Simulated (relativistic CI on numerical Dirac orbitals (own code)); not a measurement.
Radial Dirac CI calculation of La+.

Command:

```sh
python run_levels.py task.json out
```

Input:

```
atom La  Z=57  charge=1  electrons=56
nucleus A=139  rms_radius_fm=4.8550
hamiltonian dirac-coulomb  breit=on  qed=on  c_scale=2
orbitals kli  potential=per-configuration
slater_scale 1
correlation none
mixing on
grid step=0.0125 r_max=100.6
scf mixing=0.4 start=green max_iterations=150 tolerance=2e-08 node_fill=0.05
configurations
  [Xe] 5d2
end
```

Output:

```
SCF 1: [Xe] 5d2
 iter      energy (Ha)   residual   last orbital (Ha)
    1     -8281.805159   9.04e-01     -0.39809
    2     -8284.108886   3.85e-01     -0.36300
    3     -8284.564557   1.24e-01     -0.37181
    4     -8284.600926   1.72e-02     -0.38351
    5     -8284.601071   1.50e-03     -0.38098
    6     -8284.601087   1.26e-04     -0.38153
    7     -8284.601084   3.73e-05     -0.38155
    8     -8284.601089   1.06e-06     -0.38154
    9     -8284.601089   7.05e-07     -0.38154
   10     -8284.601089   1.30e-08     -0.38154
orbital energies (Ha): 4p3/2 -7.3875  4d3/2 -4.1482  4d5/2 -4.1211  5s -1.5651  5p1/2 -1.0652  5p3/2 -1.0451  5d3/2 -0.3833  5d5/2 -0.3815
configuration averages (Ha): Dirac-Coulomb, Breit, QED
  5d2                          -8284.601089    1.677831    3.214390
levels: no., configuration, term, J, E (cm-1), weight
   1 5d2                    3F   2                0.0  1.00
   2 5d2                    3F   3              166.8  1.00
   3 5d2                    3F   4              382.9  1.00
   4 5d2                    1D   2             6237.0  0.98
   5 5d2                    3P   0             7082.0  1.00
   6 5d2                    3P   1             7136.0  1.00
   7 5d2                    3P   2             7260.8  0.98
   8 5d2                    1G   4             9506.1  1.00
   9 5d2                    1S   0            23432.4  1.00
lowest total energy -8279.730089 Ha
end: converged
```

Against the reference input this run has: speed of light × 2. The reference run ends at -8481.867662 Ha with Breit and QED terms. With a changed speed of light or nuclear radius the levels are not those of the real ion, and the QED model is not rescaled.

With so few configurations and no correlation, terms lie too far apart (by 10 to 50 % or more near neutrality), their order can be wrong, and levels of other configurations are missing. Terms and fine structure of an open d or f shell near neutrality can be off by tens of per cent either way.
